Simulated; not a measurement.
Program: an electronic-structure code.

The input (input.yaml):

```yaml
crystal:
  periodic: [false, false, false]
  atoms:
    - { symbol: Ga, position_ang: [0.0, 0.0, 0.0] }
    - { symbol: H, position_ang: [0.0, 0.0, 1.92] }
    - { symbol: Cl, position_ang: [1.9398, 0.0, -1.12] }
    - { symbol: C, position_ang: [-1.7147, 0.0, -0.99] }
    - { symbol: H, position_ang: [-2.2748, -0.9305, -0.7608] }
    - { symbol: H, position_ang: [-2.3188, 0.8797, -0.6846] }
    - { symbol: H, position_ang: [-1.513, 0.0508, -2.0803] }
    - { symbol: Br, position_ang: [0.5721, -2.517, 0.8577] }
    - { symbol: H, position_ang: [0.2141, -0.9419, 2.0083] }
basis:
  gaussian: { orbitals: def2-SVP }
hamiltonian:
  xc: pbe
  dispersion: d4
neb:
  order_check: false
  images: 0
  f_tol: 0.05
  max_iterations: 8
  final_atoms:
    - { symbol: Ga, position_ang: [0.0, 0.0, 0.0] }
    - { symbol: H, position_ang: [0.0, 0.0, 1.92] }
    - { symbol: Cl, position_ang: [1.9398, 0.0, -1.12] }
    - { symbol: C, position_ang: [-1.7147, 0.0, -0.99] }
    - { symbol: H, position_ang: [-2.2748, -0.9305, -0.7608] }
    - { symbol: H, position_ang: [-2.3188, 0.8797, -0.6846] }
    - { symbol: H, position_ang: [-1.513, 0.0508, -2.0803] }
    - { symbol: Br, position_ang: [0.5721, -2.517, 0.8577] }
    - { symbol: H, position_ang: [0.2141, -0.9419, 2.0083] }
  initial_path:
    images:
      - { positions_ang: [[0.0, 0.0, 0.0], [0.0, 0.0, 1.92], [1.9398, 0.0, -1.12], [-1.7147, 0.0, -0.99], [-2.2748, -0.9305, -0.7608], [-2.3188, 0.8797, -0.6846], [-1.513, 0.0508, -2.0803], [0.5721, -2.517, 0.8577], [0.2141, -0.9419, 2.0083]] }
      - { positions_ang: [[0.0, 0.0, 0.0], [0.0, 0.0, 1.92], [1.9398, 0.0, -1.12], [-1.7147, 0.0, -0.99], [-2.2748, -0.9305, -0.7608], [-2.3188, 0.8797, -0.6846], [-1.513, 0.0508, -2.0803], [0.5721, -2.517, 0.8577], [0.2141, -0.9419, 2.0083]] }
      - { positions_ang: [[0.0, 0.0, 0.0], [0.0, 0.0, 1.92], [1.9398, 0.0, -1.12], [-1.7147, 0.0, -0.99], [-2.2748, -0.9305, -0.7608], [-2.3188, 0.8797, -0.6846], [-1.513, 0.0508, -2.0803], [0.5721, -2.517, 0.8577], [0.2141, -0.9419, 2.0083]] }
      - { positions_ang: [[0.0, 0.0, 0.0], [0.0, 0.0, 1.92], [1.9398, 0.0, -1.12], [-1.7147, 0.0, -0.99], [-2.2748, -0.9305, -0.7608], [-2.3188, 0.8797, -0.6846], [-1.513, 0.0508, -2.0803], [0.5721, -2.517, 0.8577], [0.2141, -0.9419, 2.0083]] }
      - { positions_ang: [[0.0, 0.0, 0.0], [0.0, 0.0, 1.92], [1.9398, 0.0, -1.12], [-1.7147, 0.0, -0.99], [-2.2748, -0.9305, -0.7608], [-2.3188, 0.8797, -0.6846], [-1.513, 0.0508, -2.0803], [0.5721, -2.517, 0.8577], [0.2141, -0.9419, 2.0083]] }
      - { positions_ang: [[0.0, 0.0, 0.0], [0.0, 0.0, 1.92], [1.9398, 0.0, -1.12], [-1.7147, 0.0, -0.99], [-2.2748, -0.9305, -0.7608], [-2.3188, 0.8797, -0.6846], [-1.513, 0.0508, -2.0803], [0.5721, -2.517, 0.8577], [0.2141, -0.9419, 2.0083]] }
      - { positions_ang: [[0.0, 0.0, 0.0], [0.0, 0.0, 1.92], [1.9398, 0.0, -1.12], [-1.7147, 0.0, -0.99], [-2.2748, -0.9305, -0.7608], [-2.3188, 0.8797, -0.6846], [-1.513, 0.0508, -2.0803], [0.5721, -2.517, 0.8577], [0.2141, -0.9419, 2.0083]] }
      - { positions_ang: [[0.0, 0.0, 0.0], [0.0, 0.0, 1.92], [1.9398, 0.0, -1.12], [-1.7147, 0.0, -0.99], [-2.2748, -0.9305, -0.7608], [-2.3188, 0.8797, -0.6846], [-1.513, 0.0508, -2.0803], [0.5721, -2.517, 0.8577], [0.2141, -0.9419, 2.0083]] }
      - { positions_ang: [[0.0, 0.0, 0.0], [0.0, 0.0, 1.92], [1.9398, 0.0, -1.12], [-1.7147, 0.0, -0.99], [-2.2748, -0.9305, -0.7608], [-2.3188, 0.8797, -0.6846], [-1.513, 0.0508, -2.0803], [0.5721, -2.517, 0.8577], [0.2141, -0.9419, 2.0083]] }
```

Command:

```bash
$ dft run input.yaml --threads 4 --pin off --max-ram 5120MiB --backend cpu --events-out ev --progress --plain --runs-dir out
```

Task: Does this input run?

Result: The input was rejected before any iteration.

```
Error: 3 input errors — fix all and re-run
  1. invalid value for `neb.images`: must be ≥ 1; got 0
  2. invalid value for `neb.initial_path`: its number of entries is 9 where neb.images is 0 — a listed band holds both endpoints and every movable image in path order, neb.images + 2 = 2 entries, and is never re-spaced: set neb.images to 7, or list 2 entries
  3. invalid value for `neb.final_atoms`: is identical to crystal.atoms — the two endpoints must differ for a path to exist
```

The PBE-D4/def2-SVP path search behind this (9 atoms in its input) lasted 0.04 s of wall time on 4 threads of Arm Neoverse N1. The host was shared, so the time is rough. The program was a development build.
